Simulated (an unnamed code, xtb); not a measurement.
# Ranking isomers of C5H3F2N

6 gas-phase structures of C5H3F2N, from a drawn sample of its isomers (lower ones may exist). Each was relaxed with GFN2-xTB:

A. `Fc1ccnc(F)c1`, a singlet
B. `Fc1cccc(F)n1`, a singlet
C. `Fc1ccncc1F`, a singlet
D. `Fc1cccnc1F`, a singlet
E. `Fc1cncc(F)c1`, a singlet
F. `Fc1ccc(F)nc1`, a singlet

Task: Which do you expect lowest at r2SCAN-D4/def2-SVP//GFN2-xTB, and how would the others follow?

Result: Calculated order at r2SCAN-D4/def2-SVP//GFN2-xTB: B (0.0), A (5.5), F (8.4), D (10.6), E (14.9), C (17.3) kcal/mol.

Energies above the lowest of each column, in kcal/mol; the last columns are at r2SCAN-D4/def2-SVP geometries:

```
structure  GFN2-xTB  HF/STO-3G  r2SCAN-D4/def2-SVP//GFN2-xTB  r2SCAN-D4/def2-SVP  CCSD(T)/def2-SVP + ΔMP2/def2-TZVPP
        B       0.0        0.0                           0.0                 0.0                                 0.0
        A       1.6        3.0                           5.5                 5.3                                 4.4
        F       3.0        5.0                           8.4                 8.3                                 7.1
        D       6.5        6.7                          10.6                10.3                                 9.1
        E       5.7        8.1                          14.9                14.6                                13.0
        C       8.5        9.7                          17.3                16.8                                14.7
```

Every level run on B puts it lowest or level with the lowest. ΔMP2 is the change of the MP2 energy from the smaller to the larger basis.

Over these structures GFN2-xTB departs from r2SCAN-D4/def2-SVP//GFN2-xTB by 2.6 kcal/mol on average once a common shift is removed. The r2SCAN-D4/def2-SVP//GFN2-xTB energy: about 1.6 s on a shared host (unnamed code, xtb 6.7.1).

Hardware used for the timed runs behind this: 2 threads of Intel Xeon 6975P-C (Granite Rapids). The machines were shared with other jobs. The unnamed code was a development build.
